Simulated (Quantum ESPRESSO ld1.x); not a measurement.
Species: the neptunium ion Np34+. Configuration: [Kr] 4d10 4f13 (the NIST ground configuration). Calculated with ld1.x of Quantum ESPRESSO 7.5: Dirac Kohn-Sham, LDA (Slater exchange, Perdew-Zunger correlation), spin-unpolarised, spherical densities, point nucleus; open shells are shared between the two j in proportion to 2j + 1.

Radial electron density D(r) = 4 pi r^2 rho(r):

r (bohr)  D(r) (e/bohr)
0.001421          38.09
0.001821          50.85
0.002314          65.94
0.002942          83.39
0.00377           102.9
0.004793          121.1
0.006093          135.8
0.007746          144.0
0.009926          143.4
0.01262           135.7
0.01604           127.5
0.02056           128.8
0.02613           145.2
0.03322           168.7
0.04257           179.3
0.05412           164.8
0.0688            145.5
0.08816           152.8
0.1121            172.3
0.1425            156.5
0.1826            114.3
0.2321            107.6
0.2951            118.8
0.3781            90.11
0.4807            39.72
0.611             9.462
0.783             1.015
0.9954          0.04868

D(r) has 4 maxima, at r = 0.00859, 0.0416, 0.117, 0.290 bohr, and minima at 0.0178, 0.0739, 0.213 bohr, inside which lie 2.07, 10.95, 30.67 electrons.

Run time: the calculation behind this took 1.2 s on one thread (processor not recorded).
